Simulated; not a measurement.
The numbers below are computed, except where a source is named.
Ra4+, configuration [Xe] 4f14 5d9.5 6s2 6p4.5 (fractional occupations, a model configuration).

Level of theory: scalar-relativistic Kohn-Sham, r2SCAN, spin-polarised, spherical densities, finite nucleus; open shells are filled with parallel spins first (spin-orbit coupling, left out, can overturn this in heavy ions); meta-GGA in the generalised Kohn-Sham scheme; Fermi nuclear charge, rms radius 5.7211 fm (a radial shooting solver on a logarithmic mesh with Libxc functionals).

Energy parts (eV):
part                       energy
total                  -679235.38
kinetic                 784490.85
electron-nucleus      -1704184.64
Hartree                 252303.93
exchange-correlation    -11845.52

Orbitals (lengths in bohr, moments of r in powers of bohr; <r^-3> diverges for s and p1/2; r(90%) holds 90 % of the orbital's charge):
| orbital | occ. | eigenvalue (eV) | r(90%) | <r> | <r^-3> | <r^4> |
|---|---|---|---|---|---|---|
| 1s up | 1 | -104284.2 | 0.0269 | 0.01457 | - | 2.477e-07 |
| 1s down | 1 | -104284.1 | 0.0269 | 0.01457 | - | 2.477e-07 |
| 2s up | 1 | -19234.64 | 0.0954 | 0.06119 | - | 0.00003463 |
| 2s down | 1 | -19234.50 | 0.0954 | 0.06119 | - | 0.00003463 |
| 2p up | 3 | -16217.84 | 0.0922 | 0.05640 | 39430 | 0.00003028 |
| 2p down | 3 | -16217.68 | 0.0922 | 0.05640 | 39430 | 0.00003028 |
| 3s up | 1 | -4816.646 | 0.232 | 0.1577 | - | 0.001225 |
| 3s down | 1 | -4816.592 | 0.232 | 0.1577 | - | 0.001225 |
| 3p up | 3 | -3965.801 | 0.241 | 0.1610 | 9421 | 0.001420 |
| 3p down | 3 | -3965.727 | 0.241 | 0.1610 | 9420 | 0.001420 |
| 3d up | 5 | -3173.357 | 0.226 | 0.1463 | 1084 | 0.001095 |
| 3d down | 5 | -3173.232 | 0.226 | 0.1463 | 1084 | 0.001095 |
| 4s up | 1 | -1221.419 | 0.491 | 0.3438 | - | 0.02544 |
| 4s down | 1 | -1221.246 | 0.492 | 0.3438 | - | 0.02544 |
| 4p up | 3 | -941.8938 | 0.532 | 0.3683 | 2412 | 0.03469 |
| 4p down | 3 | -941.7403 | 0.532 | 0.3683 | 2411 | 0.03468 |
| 4d up | 5 | -641.3293 | 0.569 | 0.3840 | 250.6 | 0.04472 |
| 4d down | 5 | -641.1459 | 0.569 | 0.3840 | 250.6 | 0.04469 |
| 4f up | 7 | -317.0441 | 0.605 | 0.3876 | 54.27 | 0.05756 |
| 4f down | 7 | -316.8299 | 0.605 | 0.3875 | 54.29 | 0.05743 |
| 5s up | 1 | -287.5458 | 1.03 | 0.7323 | - | 0.5059 |
| 5s down | 1 | -286.7866 | 1.04 | 0.7322 | - | 0.5056 |
| 5p up | 3 | -203.8772 | 1.17 | 0.8234 | 526.5 | 0.8338 |
| 5p down | 3 | -203.0959 | 1.17 | 0.8232 | 526.7 | 0.8311 |
| 5d up | 5 | -110.8393 | 1.44 | 0.9857 | 43.22 | 1.877 |
| 5d down | 4.5 | -109.9634 | 1.44 | 0.9833 | 43.37 | 1.850 |
| 5f up | 0 | -30.9669 | 2.57 | 1.637 | 3.591 | 18.38 |
| 5f down | 0 | -29.6183 | 2.59 | 1.638 | 3.650 | 19.11 |
| 6s up | 1 | -72.9320 | 2.29 | 1.620 | - | 12.00 |
| 6s down | 1 | -71.1668 | 2.29 | 1.616 | - | 11.97 |
| 6p up | 3 | -52.0457 | 2.71 | 1.910 | 93.55 | 23.34 |
| 6p down | 1.5 | -50.2323 | 2.72 | 1.918 | 93.22 | 23.91 |
| 7s up | 0 | -26.0991 | 4.64 | 3.277 | - | 201.6 |
| 7s down | 0 | -25.5936 | 4.74 | 3.364 | - | 220.5 |

The highest occupied level is 6p down at -50.232 eV. The spin density at the nucleus is -14.31 e/bohr^3 (1s -2.38, 2s -1.12, 3s 2.17, 4s 5.29, 5s -3.99, 6s -14.27). The density falls to 0.001 e/bohr^3 at r = 3.55 bohr. Spin moment in Bohr magnetons: 2.

Time and hardware: the run behind this took 0.36 s of wall time on one thread (processor not recorded).
